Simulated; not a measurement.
The multiplicity was assumed; other spin states weren't computed.

## Cr phthalocyanine (charge 0, multiplicity 5)

Level of theory: PBE-D3(BJ)/def2-SVP.

The highest occupied spin orbital is -4.87 eV and the dipole moment is 0.00 D. The charge on the central atom (Mulliken) comes out as 0.69 e. The total energy is -73698.06 eV and the cost is very roughly 11 core-minutes.

Bonded distances (Å): Cr1–N2 1.983, Cr1–N16 1.983, Cr1–N30 1.983, Cr1–N44 1.983, N2–C4 1.388, N2–C5 1.388, N3–C4 1.329, N3–C19 1.329, C4–C6 1.462, C5–C7 1.462, C5–N45 1.329, C6–C7 1.419, C6–C8 1.403, C7–C9 1.403, C8–C10 1.403, C8–H12 1.100, C9–C11 1.403, C9–H13 1.100, C10–C11 1.415, C10–H14 1.101, C11–H15 1.101, N16–C18 1.388, N16–C19 1.388, N17–C18 1.329, N17–C33 1.329, C18–C20 1.462, C19–C21 1.462, C20–C21 1.419, C20–C22 1.403, C21–C23 1.403, C22–C24 1.403, C22–H26 1.100, C23–C25 1.403, C23–H27 1.100, C24–C25 1.415, C24–H28 1.101, C25–H29 1.101, N30–C32 1.388, N30–C33 1.388, N31–C32 1.329, N31–C47 1.329, C32–C34 1.462, C33–C35 1.462, C34–C35 1.419, C34–C36 1.403, C35–C37 1.403, C36–C38 1.403, C36–H40 1.100, C37–C39 1.403, C37–H41 1.100, C38–C39 1.415, C38–H42 1.101, C39–H43 1.101, N44–C46 1.388, N44–C47 1.388, N45–C46 1.329, C46–C48 1.462, C47–C49 1.462, C48–C49 1.419, C48–C50 1.403, C49–C51 1.403, C50–C52 1.403, C50–H54 1.100, C51–C53 1.403, C51–H55 1.100, C52–C53 1.415, C52–H56 1.101, C53–H57 1.101. Angles (°): N2–Cr1–N16 90.0, N2–Cr1–N30 180.0, N2–Cr1–N44 90.0, N16–Cr1–N30 90.0, N16–Cr1–N44 180.0, N30–Cr1–N44 90.0, Cr1–N2–C4 125.6, Cr1–N2–C5 125.6, C4–N2–C5 108.9, C4–N3–C19 124.1, N2–C4–N3 127.4, N2–C4–C6 108.9, N3–C4–C6 123.8, N2–C5–C7 108.9, N2–C5–N45 127.4, C7–C5–N45 123.8, C4–C6–C7 106.7, C4–C6–C8 132.2, C7–C6–C8 121.1, C5–C7–C6 106.7, C5–C7–C9 132.2, C6–C7–C9 121.1, C6–C8–C10 117.7, C6–C8–H12 120.4, C10–C8–H12 122.0, C7–C9–C11 117.7, C7–C9–H13 120.4, C11–C9–H13 122.0, C8–C10–C11 121.2, C8–C10–H14 119.6, C11–C10–H14 119.2, C9–C11–C10 121.2, C9–C11–H15 119.6, C10–C11–H15 119.2, Cr1–N16–C18 125.6, Cr1–N16–C19 125.6, C18–N16–C19 108.9, C18–N17–C33 124.1, N16–C18–N17 127.4, N16–C18–C20 108.9, N17–C18–C20 123.8, N3–C19–N16 127.4, N3–C19–C21 123.8, N16–C19–C21 108.9, C18–C20–C21 106.7, C18–C20–C22 132.2, C21–C20–C22 121.1, C19–C21–C20 106.7, C19–C21–C23 132.2, C20–C21–C23 121.1, C20–C22–C24 117.7, C20–C22–H26 120.4, C24–C22–H26 122.0, C21–C23–C25 117.7, C21–C23–H27 120.4, C25–C23–H27 122.0, C22–C24–C25 121.2, C22–C24–H28 119.6, C25–C24–H28 119.2, C23–C25–C24 121.2, C23–C25–H29 119.6, C24–C25–H29 119.2, Cr1–N30–C32 125.6, Cr1–N30–C33 125.6, C32–N30–C33 108.9, C32–N31–C47 124.1, N30–C32–N31 127.4, N30–C32–C34 108.9, N31–C32–C34 123.8, N17–C33–N30 127.4, N17–C33–C35 123.8, N30–C33–C35 108.9, C32–C34–C35 106.7, C32–C34–C36 132.2, C35–C34–C36 121.1, C33–C35–C34 106.7, C33–C35–C37 132.2, C34–C35–C37 121.1, C34–C36–C38 117.7, C34–C36–H40 120.4, C38–C36–H40 122.0, C35–C37–C39 117.7, C35–C37–H41 120.4, C39–C37–H41 122.0, C36–C38–C39 121.2, C36–C38–H42 119.6, C39–C38–H42 119.2, C37–C39–C38 121.2, C37–C39–H43 119.6, C38–C39–H43 119.2, Cr1–N44–C46 125.6, Cr1–N44–C47 125.6, C46–N44–C47 108.9, C5–N45–C46 124.1, N44–C46–N45 127.4, N44–C46–C48 108.9, N45–C46–C48 123.8, N31–C47–N44 127.4, N31–C47–C49 123.8, N44–C47–C49 108.9, C46–C48–C49 106.7, C46–C48–C50 132.2, C49–C48–C50 121.1, C47–C49–C48 106.7, C47–C49–C51 132.2, C48–C49–C51 121.1, C48–C50–C52 117.7, C48–C50–H54 120.4, C52–C50–H54 122.0, C49–C51–C53 117.7, C49–C51–H55 120.4, C53–C51–H55 122.0, C50–C52–C53 121.2, C50–C52–H56 119.6, C53–C52–H56 119.2, C51–C53–C52 121.2, C51–C53–H57 119.6, C52–C53–H57 119.2.
Charge 0, spin multiplicity 5.
